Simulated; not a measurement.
Computed with an electronic-structure code on PBE0-D4/def2-TZVP structures; ΔE is electronic, products minus reactants. CBS: MP2 limit from def2 TZ/QZ plus the TZ coupled-cluster correction, frozen cores. Each species was taken in one conformer, which may not be the lowest.

`[SiH3]BOCS` + `CO[Si](N)(F)Cl` → `CO[Si](N)([SiH3])Cl` + `FBOCS`  (redistribution)

| species | CCSD(T)/CBS(def2) energy (Eh) |
| --- | --- |
| `[SiH3]BOCS` | -829.09095 |
| `CO[Si](N)(F)Cl` | -1019.79558 |
| `CO[Si](N)([SiH3])Cl` | -1210.80276 |
| `FBOCS` | -638.08675 |

(1) Work out ΔE.

Largest T1 diagnostic among the species: 0.014.

Answers

(1) ΔE = (-1210.80276) + (-638.08675) − (-829.09095) − (-1019.79558) = -0.00298 Eh = -7.8 kJ/mol.

The D4 term adds −4.3 kJ/mol with B3LYP and −2.6 kJ/mol with PBE0; it sums over pairs of atoms, weighted by their polarisabilities, and B3LYP, whose exchange is more repulsive, gets the larger term. From PBE to PBE0 (25 % exact exchange), in def2-TZVPP and without D4, ΔE moves by +3.7 kJ/mol.

B3LYP here is the variant with VWN-RPA as its local correlation; programs differ in this.

Wall times of runs on species here: PBE0-D4/def2-TZVP vibrational analysis (2 runs), 2.9 to 5.4 min each. They ran on 2 to 4 threads of Arm Neoverse V2 or Intel Xeon Platinum 8259CL. Shared hosts; development build.
